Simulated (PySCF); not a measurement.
Gas-phase reaction: 2 Br2 + 2 CF4 + C2F4 ⇌ 4 CF3Br

Computed with PySCF and rigid-rotor harmonic-oscillator thermochemistry at 1 bar. † marks an energy on the PBE0/def2-TZVP geometry and frequencies; other levels use their own. 6-31G* has spherical d functions here. All species are closed-shell singlets. Br: all electrons, no relativistic terms. The harmonic model lacks anharmonicity and excited electronic states, which grow with temperature; levels with a mode under 35 cm⁻¹ are left out.

```tsv
level	ΔE electronic, kJ	ΔH°(298 K), kJ	ΔS°(298 K), J/K	ΔG°(1600 K), kJ
HF/6-31G*	-80	-82	-125	108
M06-2X/def2-TZVP†	-121	-123	-121	59
r2SCAN/def2-TZVP†	-158	-161	-121	21
ωB97M-V/def2-TZVP†	-142	-145	-121	37
ωB97X-V/def2-TZVP†	-150	-152	-121	30
```
ΔH° is lowest at r2SCAN/def2-TZVP† and highest at HF/6-31G*. No reference value is set beside these.
